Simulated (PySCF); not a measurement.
Isomers of C4H7Al, mass 82.036 u with the commonest isotopes. Method used: PySCF 2.14.0, PBE0-D3(BJ)/def2-SVP geometry optimisation, gas phase. One conformer each, none proved a minimum here; rigid rotors.

**Question.** Order these by rotational constant C, smallest first.
A. `[CH2:1]=[C:2]1[CH2:3][C@@H:4]1[AlH2:5]` with C3–C4–Al5–H 179° and -5°
B. `[AlH2:1][C@@H:2]1[C@H:3]2[CH2:4][C@@H:5]12` with H–Al1–C2–C3 -146° and 34°
C. `CC#[C][AlH][CH3]`

**Answer.** C (1299 MHz), B (2207 MHz), A (2273 MHz).

**Question.** Order these by out-of-plane moment Σ m c² = (Ia + Ib − Ic)/2, smallest first.
A. `[AlH2:1][C@@H:2]1[C@H:3]2[CH2:4][C@@H:5]12` with H–Al1–C2–C3 -146° and 34°
B. `[CH3][AlH][C]#CC`
C. `[CH2:1]=[C:2]1[CH2:3][C@@H:4]1[AlH2:5]` with C3–C4–Al5–H 179° and -5°

**Answer.** B (3.16 u·Å²), C (15.39 u·Å²), A (16.46 u·Å²).

**Question.** Order these by rotational constant A, smallest first.
A. `CC#[C][AlH][CH3]`
B. `[CH2:1]=[C:2]1[CH2:3][C@@H:4]1[AlH2:5]` with C3–C4–Al5–H 179° and -5°
C. `[AlH2:1][C@@H:2]1[C@H:3]2[CH2:4][C@@H:5]12` with H–Al1–C2–C3 -146° and 34°

**Answer.** B (6981 MHz), A (14457 MHz), C (15112 MHz).

```
                      SMILES  point group  Ia (u·Å²)  Ib (u·Å²)  Ic (u·Å²)      κ  μa (D)  μb (D)  μc (D)
[AlH2][C@@H]1[C@H]2C[C@@H]12           Cs      33.44     228.45     228.98  -1.00    0.58    0.01    0.47
          C=C1C[C@@H]1[AlH2]           C1      72.40     180.71     222.33  -0.78    0.34    0.62    0.39
            CC#[C][AlH][CH3]            –      34.96     360.32     388.95  -0.98    1.22    0.89    0.01
```

Run times: 3 timed runs behind this (PBE0-D3(BJ)/def2-SVP geometry optimisation; inputs of 12 atoms) needed 15 to 46 s of wall time each, on one thread of AMD EPYC 9R45 or Arm Neoverse V1 (where recorded). Some hosts were shared with other jobs.
